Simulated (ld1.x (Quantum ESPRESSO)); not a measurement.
Results of a calculation; reference values are marked as such.
## Pseudopotentials across the periodic table

Generated with ld1.x 7.5 (TM, RRKJ, ultrasoft, PAW), atompaw 4.2 or ONCVPSP 4.0.1. The cutoff is in Ry: for ld1.x and atompaw files where the sum of valence levels is converged to 10 mRy in a Bessel basis, for ONCV files where the hardest occupied wave has 1 mHa per electron of residual kinetic energy. The error is the largest all-electron minus pseudo excitation energy over each file’s own test configurations (ionisations up to +4, promotions, holes and added fractions of an electron), all of which were solved. The labels leave out finer settings (local radius, basis sizes, second energies), which also bear on the numbers. Spin-polarised tests are not counted. The rows are a selection from randomly drawn settings: files with unsolved tests, undetermined cutoffs or missed reference levels are left out.

A true bound ghost makes a file unfit for plane-wave use even where its test errors are small: the radial tests pick states by their node count and pass the ghost by.

```csv
element,potential,cutoff (Ry),largest error (meV),bound ghosts
N,"RRKJ, PBEsol, scalar-relativistic, rc 0.85/1.80/1.95 (spd), local s, core correction yes, reference 2s1 2p4",50,+2706,none
Ar,"TM, PBE, scalar-relativistic, rc 1.10/0.90 (sp), local p, core correction yes, reference 3s2 3p6",160,+264,none
Ge,"TM, Wu–Cohen, scalar-relativistic, rc 1.55/2.30/2.40 (spd), local smoothed, core correction no, reference 4s1.75 4p2.25",18,-35,none
Sn,"TM, PBE, scalar-relativistic, rc 1.60/3.68/1.45 (spd), local d, core correction yes, reference 4d10 5s1 5p3",90,-315,"s, p"
Sb,"TM, PBEsol, fully relativistic, rc 1.45/2.20 (sp), local s, core correction no, reference 5s1.5 5p3.5",40,+160,none
Am,"TM, revPBE, fully relativistic, rc 4.00/3.40/4.20/1.35 (spdf), local s, core correction no, reference 5f7 6d0 7s1.75 7p0.25",140,-507,p3/2
```

Q: Fill in the row for C: TM, PBE, non-relativistic, rc 0.90/2.25/2.35 (spd), local s, core correction yes, reference 2s1.5 2p2.5.

A: cutoff 35 Ry, largest error +526 meV, bound ghosts: none.

Run times: 7 timed runs behind this took 0.91 to 4 s of wall time each (median 1.5 s), on one thread (processor not recorded).
